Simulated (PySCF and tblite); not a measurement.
Results of a calculation; reference values are marked as such.
Stationary points of C₅H₇ClO₄ at GFN2-xTB, in Å:

Structure A

```
 1 C     3.539    0.006    0.484
 2 O     2.433   -0.006   -0.406
 3 C     1.230    0.003    0.156
 4 O     1.061    0.020    1.377
 5 C     0.129   -0.010   -0.770
 6 Cl    0.437   -0.034   -2.471
 7 C    -1.163   -0.003   -0.308
 8 O    -1.446    0.016    0.983
 9 O    -2.176   -0.014   -1.159
10 C    -3.485   -0.005   -0.609
11 H     3.517    0.904    1.105
12 H     4.427   -0.006   -0.142
13 H     3.514   -0.872    1.134
14 H    -0.571    0.022    1.480
15 H    -3.647   -0.885    0.017
16 H    -4.159   -0.017   -1.461
17 H    -3.646    0.893   -0.009
```

Structure B

```
 1 C     2.924    0.359    1.079
 2 O     1.599    0.204    0.580
 3 C     1.473   -0.673   -0.472
 4 O     2.422   -1.257   -0.923
 5 C     0.101   -0.786   -0.932
 6 Cl   -0.135   -1.877   -2.258
 7 C    -0.992   -0.139   -0.438
 8 O    -0.959    0.727    0.579
 9 O    -2.183   -0.360   -0.978
10 C    -3.292    0.335   -0.430
11 H     2.856    1.073    1.896
12 H     3.581    0.733    0.293
13 H     3.307   -0.599    1.433
14 H    -0.043    0.817    0.899
15 H    -3.430    0.079    0.622
16 H    -4.151    0.012   -1.012
17 H    -3.158    1.415   -0.521
```

Structure C

```
 1 C     3.253    0.501    0.720
 2 O     1.993    0.458    0.058
 3 C     1.360   -0.716   -0.006
 4 O     1.743   -1.727    0.516
 5 C     0.102   -0.585   -0.806
 6 Cl    0.286   -1.020   -2.471
 7 C    -1.083   -0.176   -0.328
 8 O    -1.279    0.160    0.972
 9 O    -2.156   -0.082   -1.119
10 C    -3.373    0.327   -0.517
11 H     3.270    1.403    1.329
12 H     4.045    0.542   -0.029
13 H     3.380   -0.389    1.341
14 H    -0.479    0.017    1.488
15 H    -3.676   -0.371    0.266
16 H    -4.104    0.328   -1.322
17 H    -3.282    1.328   -0.091
```

The path came from a restrained scan, a climbing-image band and a saddle search at GFN2-xTB; energies are PBE0/pcSseg-1 + D3(BJ)//GFN2-xTB, thermal terms GFN2-xTB.

Problem. Which structure is a saddle point, and along which motion?

Solution. C: one imaginary mode (82i cm⁻¹ at GFN2-xTB, mostly on O4, O2, Cl6), along the rotation about the C3–C5 bond (torsion O2–C3–C5–Cl6 from 0° to 180°, rising).

Problem. Give their symmetry and energies above the lowest.

Solution. A Cs, 0.0 kcal/mol; B Cs, 7.0 kcal/mol; C C1, 25.3 kcal/mol.

The calculation behind this (17 atoms in its input) took 2.2 min of wall time on one thread of Arm Neoverse V2, with a peak memory of 1.1 GiB. The host was shared with other jobs, which can slow a run.
